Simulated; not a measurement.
Results of a calculation; reference values are marked as such.
The mendelevium ion Md2+, configuration [Rn] 5f13 (the NIST ground configuration). Level of theory: scalar-relativistic Kohn-Sham, LDA (Slater exchange, Perdew-Wang correlation), spin-unpolarised, spherical densities, finite nucleus; Fermi nuclear charge, rms radius 5.89 fm (estimated from 0.836 A^(1/3) + 0.57 fm) (a radial shooting solver on a logarithmic mesh with Libxc functionals).

Normalised radial functions P(r) = r R(r), r in bohr:

r	6p
0.001034	0.0033
0.001606	0.0066
0.002474	0.0129
0.003841	0.0249
0.005964	0.0466
0.00926	0.0826
0.01438	0.1320
0.02232	0.1737
0.03466	0.1481
0.05382	-0.0131
0.08357	-0.2212
0.1298	-0.1222
0.2015	0.2849
0.3128	0.1140
0.4857	-0.4741
0.7542	0.0216
1.171	0.8660
1.818	0.7637
2.823	0.2607
4.384	0.0304

6p: eigenvalue -40.565 eV, 4 radial nodes at r = 0.0524, 0.149, 0.337, 0.747 bohr, <r> = 1.57 bohr, 90 % of the charge inside 2.29 bohr.

Time and hardware: the run behind this took 0.22 s (wall time) on one thread (processor not recorded).
